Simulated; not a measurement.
Species: CH$_{6}$OSi, charge 0, singlet. CH6OSi (SMILES CO[SiH3]).
B3LYP-D3(BJ)/def2-TZVP minimum from the program:
```
O
C 1 1.4183
H 2 1.0897 1 108.08
H 2 1.0949 3 108.67 1 120.92
H 2 1.0949 3 108.67 4 118.17
Si 1 1.6454 2 123.35 3 -180.00
H 6 1.4759 1 106.49 2 180.00
H 6 1.4858 7 110.32 1 120.46
H 6 1.4858 7 110.32 8 119.08
```
Charge 0, spin multiplicity 1.

Total energies in hartree. UHF or UKS for unpaired electrons; spin-orbit terms are left out. Cores are frozen in correlated methods. No relativity. Where a partner has so few electrons that a lower coupled-cluster level is exact, that level stands in.

```tsv
species	HF/cc-pV(T+d)Z	CCSD(T)/cc-pV(T+d)Z	HF/cc-pV(Q+d)Z	CCSD(T)/cc-pV(Q+d)Z	CCSD(T)/cc-pV(D+d)Z	CCSDT(Q)/cc-pV(D+d)Z
1: CH6OSi (SMILES [SiH3]OC)	-405.24271	-405.84373	-405.25597	-405.89319	-405.67372	-405.67543
2: Si (triplet)	-288.85649	-288.93344	-288.85845	-288.93781	-288.91643	-288.91690
3: O (triplet)	-74.81176	-74.97396	-74.81729	-74.99357	-74.90995	-74.91013
4: C (triplet)	-37.69157	-37.78076	-37.69331	-37.78654	-37.76038	-37.76071
5: H (doublet)	-0.49981	-0.49981	-0.49995	-0.49995	-0.49928	-0.49928
```

Problem. Work out the atomisation energy (electronic, to ground-state atoms) in kcal/mol: take Hartree-Fock from cc-pV(Q+d)Z, extrapolate the CCSD(T) correlation energy as X^-3 (X = 3, 4), and add CCSDT(Q) - CCSD(T) in cc-pV(D+d)Z. 1 hartree = 627.51 kcal/mol.

Solution. 
Species 1: correlation (64·(-0.63722) - 27·(-0.60102))/37 = -0.66364; step -0.00171; E1 = -405.25597 + (-0.66364) + (-0.00171) = -405.92132
Species 2: correlation (64·(-0.07936) - 27·(-0.07695))/37 = -0.08112; step -0.00047; E2 = -288.85845 + (-0.08112) + (-0.00047) = -288.94004
Species 3: correlation (64·(-0.17628) - 27·(-0.16220))/37 = -0.18655; step -0.00018; E3 = -74.81729 + (-0.18655) + (-0.00018) = -75.00402
Species 4: correlation (64·(-0.09323) - 27·(-0.08919))/37 = -0.09618; step -0.00033; E4 = -37.69331 + (-0.09618) + (-0.00033) = -37.78982
Species 5: correlation (64·(0.00000) - 27·(0.00000))/37 = 0.00000; step +0.00000; E5 = -0.49995 + (0.00000) + (+0.00000) = -0.49995
-1·E1 +1·E2 +1·E3 +1·E4 +6·E5 = 1.18774 hartree = 745.3 kcal/mol.
